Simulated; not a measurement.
Molecule: Hg₂, charge 0, multiplicity 1. 
Geometry from a B3LYP-D3(BJ)/def2-TZVP optimisation:
```xyz
2

Hg     0.0000     0.0000    -1.8733
Hg     0.0000     0.0000     1.8733
```

Property: atomisation energy (electronic, to ground-state atoms), in kJ/mol. Valence correlation only, unless marked. Open shells are spin-unrestricted. No spin-orbit coupling. Frozen are the shells of the preceding noble gas and the d and f shells that filled before the atom's block. Past Kr the def2 sets carry scalar-relativistic core potentials. The coupled-cluster limit lacks core correlation, which all-electron functionals hold. CBS marks a two-point X^-3 extrapolation of the correlation energy; Hartree-Fock from the larger set.

| level | program | atomisation energy (kJ/mol) |
|---|---|---|
| BHLYP-D3(BJ)/def2-TZVPD | unnamed code + dftd3 | 6.9 |
| wB97X-V/def2-TZVPD | unnamed code | 3.9 |
| B2PLYP-D3(BJ)/def2-TZVPD | unnamed code + dftd3 | [?] |
| SCS-MP2/def2-QZVPPD | unnamed code | 6.3 |
| CCSD(T)/CBS(def2-TZVPPD,def2-QZVPPD) | unnamed code | [?] |

### Question
What belongs in the gaps?

### Answer

- B2PLYP-D3(BJ)/def2-TZVPD, atomisation energy (kJ/mol): 6.4
- CCSD(T)/CBS(def2-TZVPPD,def2-QZVPPD), atomisation energy (kJ/mol): 5.5
